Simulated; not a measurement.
Consider the formal exchange of groups at the Sn–N bond: `[CH3][SnH2][NH][SiH3]` + `C#COC=N` → `[CH3][SnH2][O]C=N` + `C#CN[SiH3]`.

Gas-phase electronic energies from the program, PBE0-D4/def2-TZVP geometries. CCSD(T)/CBS is the MP2 limit (def2-TZVPP, def2-QZVPP) plus CCSD(T) − MP2 in def2-TZVPP, frozen cores. Functionals use def2-TZVPP. def2 core potentials past Kr. For Sn outer-core shells are correlated without core-valence functions, which leaves a few kJ/mol of doubt a bond. One conformer a species, not always the lowest.

`[CH3][SnH2][NH][SiH3]`:

Z-matrix (Å, degrees):
```
C
Sn 1 2.132
H 1 1.090 2 109.6
H 1 1.090 2 109.3 3 119.5
H 1 1.090 2 110.6 3 -120.5
N 2 2.032 1 107.4 3 -61.0
H 2 1.710 1 113.2 3 54.3
H 2 1.713 1 111.2 3 179.8
Si 6 1.710 2 126.4 1 -60.0
H 6 1.009 2 114.7 1 129.1
H 9 1.492 6 113.0 2 127.5
H 9 1.493 6 114.1 2 -110.6
H 9 1.490 6 106.5 2 8.5
```

`C#COC=N`:

Cartesian coordinates in Å:
```
C -0.966 -0.055 -1.714
C -0.895 0.050 -0.523
O -0.825 0.164 0.768
C 0.449 0.076 1.337
N 1.531 -0.099 0.752
H -1.059 -0.144 -2.769
H 0.343 0.190 2.410
H 1.423 -0.182 -0.261
```

`[CH3][SnH2][O]C=N`:

Cartesian coordinates in Å:
```
C 0.969 0.022 1.588
Sn 0.618 1.030 -0.251
O 0.075 -0.390 -1.566
C -1.060 -1.067 -1.445
N -2.028 -0.924 -0.643
H 1.778 -0.695 1.457
H 0.065 -0.508 1.888
H 1.243 0.737 2.364
H 2.010 1.629 -1.020
H -0.645 2.177 -0.186
H -1.121 -1.869 -2.186
H -1.904 -0.140 0.000
```

`C#CN[SiH3]`:

Cartesian coordinates in Å:
```
C -1.153 1.976 0.595
C -0.837 0.818 0.512
N -0.441 -0.453 0.385
Si 0.933 -0.934 -0.569
H -1.441 2.995 0.675
H -0.988 -1.138 0.882
H 0.998 -2.410 -0.433
H 0.751 -0.546 -1.989
H 2.178 -0.308 -0.058
```

| level | ΔE (kJ/mol) |
| --- | --- |
| ωB97M-V | -73.4 |
| B2PLYP | -76.8 |
| r2SCAN | -78.2 |
| SCS-MP2/def2-TZVPP | -70.6 |
| CCSD(T)/def2-TZVPP | -69.1 |
| HF/def2-QZVPP | -80.0 |
| HF/CBS(def2) | -80.1 |
| MP2/CBS(def2) | -74.6 |

(1) What does CCSD(T)/CBS give? (Best estimate.)

Largest T1 diagnostic among the species: 0.015.

Results:

(1) Computed: -72.7 kJ/mol. The listed levels differ from it by -0.7, -4.1, -5.5, 2.1, 3.6, -7.3, -7.4, -1.9 kJ/mol.

In def2-TZVPP, CCSD(T) changes the Hartree–Fock value by +10.3 kJ/mol (the triples alone add +1.1 kJ/mol) and MP2 changes it by +8.3 kJ/mol.

CCSD(T)/CBS has its own doubt, a few kJ/mol and more with outer-core shells, so smaller differences from it don't rank the levels.

Wall-clock times of runs on species here (8 to 13 atoms): PBE0-D4/def2-TZVPP single point (4 runs), 2.5 to 6.5 s each; B97M-V/def2-TZVPP single point (3 runs), 6.5 to 14 s each; wB97M-V/def2-TZVPP single point (4 runs), 8.5 to 20 s each; PBE0-D4/def2-TZVP relaxation (4 runs), 21 to 98 s each; PBE0-D4/def2-TZVP vibrational analysis (3 runs), 92 s to 3.5 min each; CCSD(T)/def2-TZVPP single point (4 runs), 44 s to 9.4 min each. They ran on 2 to 4 threads of various AMD EPYC and Arm Neoverse processors. The hosts were shared, and the program was a development build.
